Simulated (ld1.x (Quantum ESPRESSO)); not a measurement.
**Debugging a pseudopotential input (Cr, ld1.x (Quantum ESPRESSO) 7.5)**

Command:

```bash
ld1.x < Cr.in > Cr.out
```

Input:

```
&input
   title='Cr', zed=24., rel=2, dft='PBE', iswitch=3,
   config='[Ar] 3d5.5 4s0.5 4p0', rel_dist='average',
   nld=5, rlderiv=2.70, eminld=-5.0, emaxld=5.0, deld=0.02
 /
 &inputp
   pseudotype=2, tm=.false., rho0=0.02, lloc=-1, rcloc=1.85,
   nlcc=.false.,
   file_pseudopw='Cr.UPF', file_wfcaegen='ae.wfc', file_wfcncgen='nc.wfc', file_beta='beta', file_chi='chi'
 /
3
4S  1  0   0.50   0.00  2.50  2.50  0.0
3P  2  1   6.00   0.00  1.50  1.50  0.0
3D  3  3   5.50   0.00  1.45  1.45  0.0
 &test
   configts(1)='3p6 3d5.5 4s0.5 4p0'
 /
```

Output:

```
Program LD1 v.7.5

 %%%%%%%%%%%%%%%%%%%%%%%%%%%%%%%%%%%%%%%%%%%%%%%%%%%%%%%%%%%%%%%%%%%%%%%%%%%%%%
     Error in routine read_psconfig (3):
     ps-label wrong?
 %%%%%%%%%%%%%%%%%%%%%%%%%%%%%%%%%%%%%%%%%%%%%%%%%%%%%%%%%%%%%%%%%%%%%%%%%%%%%%

     stopping ...
```

Q: This input was made by a single change from one that runs to its end. What was changed?

A: The change: angular momentum of 3D typed wrongly. The program refuses the input: "read_psconfig: ps-label wrong?".
